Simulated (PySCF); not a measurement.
In(F)2(Cl)(SH2) (ClF₂H₂InS), SMILES S.[Cl][In]([F])[F] (of its parts, which are bonded in the computed structure), neutral, multiplicity 1.

Coordinates come from a PBE0-D3(BJ)/def2-SVP optimisation. The structure was generated by enumeration; whether it is a known compound was not checked. The def2 effective core potentials stand for the cores of In; spin–orbit coupling is left out.

All values below come from TDA-M06-2X/def2-SVPD (PySCF 2.14.0).

Vertical excitations. Isolated molecule, no solvent. State labels are in the subgroup Cs.

| state | symmetry | energy (eV) | λ (nm) | f | main pairs |
|---|---|---|---|---|---|
| S1 | A" | 5.94 | 209 | 0.025 | HOMO−1→LUMO 93 % |
| S2 | A' | 5.97 | 208 | 0.046 | HOMO→LUMO 79 %, HOMO−2→LUMO 14 % |
| S3 | A' | 6.98 | 178 | 0.278 | HOMO−2→LUMO 71 %, HOMO→LUMO 14 % |
| S4 | A" | 7.04 | 176 | 0.000 | HOMO−2→LUMO+2 49 %, HOMO→LUMO+2 38 % |
| S5 | A' | 7.34 | 169 | 0.127 | HOMO−3→LUMO 63 %, HOMO−6→LUMO 14 % |
| S6 | A" | 7.39 | 168 | 0.023 | HOMO−4→LUMO 77 % |
| S7 | A" | 7.44 | 167 | 0.000 | HOMO−5→LUMO 81 % |
| S8 | A' | 7.88 | 157 | 0.030 | HOMO→LUMO+1 34 %, HOMO−2→LUMO+1 30 %, HOMO−7→LUMO 22 % |
| S9 | A' | 7.99 | 155 | 0.018 | HOMO−6→LUMO 52 %, HOMO→LUMO+3 14 % |
| S10 | A" | 8.01 | 155 | 0.000 | HOMO−1→LUMO+3 66 %, HOMO−1→LUMO+1 22 % |
| T1 | A" | 5.55 | 223 | 0 | HOMO−1→LUMO 91 % |
| T2 | A' | 5.59 | 222 | 0 | HOMO→LUMO 82 % |
| T3 | A' | 6.20 | 200 | 0 | HOMO−2→LUMO 58 %, HOMO−3→LUMO 22 % |
| T4 | A' | 6.46 | 192 | 0 | HOMO−3→LUMO 66 %, HOMO−2→LUMO 17 % |
Triplets are in the Tamm–Dancoff approximation.
